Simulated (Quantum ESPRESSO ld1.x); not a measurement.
Species: Fr+. Configuration: [Hg] 6p4 6d2 (not the ground configuration). Method: Dirac Kohn-Sham, BLYP, spin-unpolarised, spherical densities, point nucleus; open shells fill j = l - 1/2 first; computed with ld1.x of Quantum ESPRESSO 7.5.

Unscreened Slater integrals over Kohn-Sham orbitals (eV). Large and small components are both included. Empty in this configuration: 6d5/2.

integral          value
F0(6d5/2,6d5/2)  6.6108
F2(6d5/2,6d5/2)  3.4650
F4(6d5/2,6d5/2)  2.2835
F0(6d5/2,6d3/2)  6.7351
F2(6d5/2,6d3/2)  3.5249
G2(6d5/2,6d3/2)  3.5200
G4(6d5/2,6d3/2)  2.3200
F0(6d5/2,6p3/2)  7.9190
F2(6d5/2,6p3/2)  3.5036
G1(6d5/2,6p3/2)  3.6064
G3(6d5/2,6p3/2)  2.2468
F0(6d5/2,6p1/2)  8.0974
G3(6d5/2,6p1/2)  1.7528
F0(6d5/2,6s1/2)  8.2559
G2(6d5/2,6s1/2)  1.4454
F0(6d3/2,6d3/2)  6.8683
F2(6d3/2,6d3/2)  3.5978
F0(6d3/2,6p3/2)  8.1596
F2(6d3/2,6p3/2)  3.7191
G1(6d3/2,6p3/2)  3.9969
G3(6d3/2,6p3/2)  2.4817
F0(6d3/2,6p1/2)  8.3604
G1(6d3/2,6p1/2)  3.1463
F0(6d3/2,6s1/2)  8.5392
G2(6d3/2,6s1/2)  1.7059
F0(6p3/2,6p3/2)  10.973
F2(6p3/2,6p3/2)  5.9793
F0(6p3/2,6p1/2)  11.587
G2(6p3/2,6p1/2)  6.0510
F0(6p3/2,6s1/2)  12.181
G1(6p3/2,6s1/2)  7.2188
F0(6p1/2,6p1/2)  12.364
F0(6p1/2,6s1/2)  13.139
G1(6p1/2,6s1/2)  8.9130
F0(6s1/2,6s1/2)  14.128

Cost: the run behind this needed 1.6 s of wall time on one thread (processor not recorded).
